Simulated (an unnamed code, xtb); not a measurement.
Molecule: arsenic trifluoride, AsF3 (charge 0, singlet). SMILES: F[As](F)F

Atoms: F1, As2, F3, F4. Bonds: F1-As2, As2-F3, As2-F4.

Optimised bond lengths (Å) and angles (degrees) at several levels: GFN-FF with xtb; GFN2-xTB with xtb; B3LYP-D3(BJ)/def2-TZVP with the unnamed code.

```json
[
 {"coordinate": "F1-As2", "GFN-FF": "1.688", "GFN2-xTB": "1.721", "B3LYP-D3(BJ)/def2-TZVP": "(withheld)"},
 {"coordinate": "As2-F3", "GFN-FF": "1.688", "GFN2-xTB": "1.720", "B3LYP-D3(BJ)/def2-TZVP": "(withheld)"},
 {"coordinate": "F1-As2-F3", "GFN-FF": "94.5", "GFN2-xTB": "92.9", "B3LYP-D3(BJ)/def2-TZVP": "(withheld)"}
]
```

Complete the blanks.


- F1-As2, B3LYP-D3(BJ)/def2-TZVP: 1.729
- As2-F3, B3LYP-D3(BJ)/def2-TZVP: 1.729
- F1-As2-F3, B3LYP-D3(BJ)/def2-TZVP: 96.1
